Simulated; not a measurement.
Fr67+, configuration [Ar] 3d2. All-electron calculation, scalar-relativistic Kohn-Sham, exchange-only LDA, spin-polarised, spherical densities, point nucleus; open shells are filled with parallel spins first (spin-orbit coupling, left out, can overturn this in heavy ions). Program: a radial shooting solver on a logarithmic mesh with Libxc functionals.

Radial electron density D(r) = 4 pi r^2 rho(r):

```
   r/bohr * D(r) (the largest magnitude, 154, reaches the edge; | marks zero)
 0.001523 |         *
  0.00189 |             *
 0.002346 |                *
 0.002888 |                     *
 0.003585 |                          *
 0.004449 |                               *
 0.005521 |                                    *
 0.006853 |                                        *
 0.008505 |                                           *
  0.01056 |                                           *
    0.013 |                                         *
  0.01613 |                                       *
  0.02002 |                                      *
  0.02484 |                                         *
  0.03083 |                                               *
  0.03827 |                                                      *
   0.0475 |                                                      *
  0.05848 |                                              *
  0.07258 |                                 *
  0.09007 |                         *
   0.1118 |                           *
   0.1387 |                             *
   0.1722 |                      *
   0.2137 |          *
   0.2631 |  *
   0.3266 |*
   0.4053 *
    0.503 *
```

D(r) has 3 maxima, at r = 0.00951, 0.0431, 0.133 bohr, and minima at 0.0191, 0.0953 bohr, inside which lie 1.87, 10.72 electrons.

Cost: the run behind this needed 0.14 s (wall time) on one thread (processor not recorded).
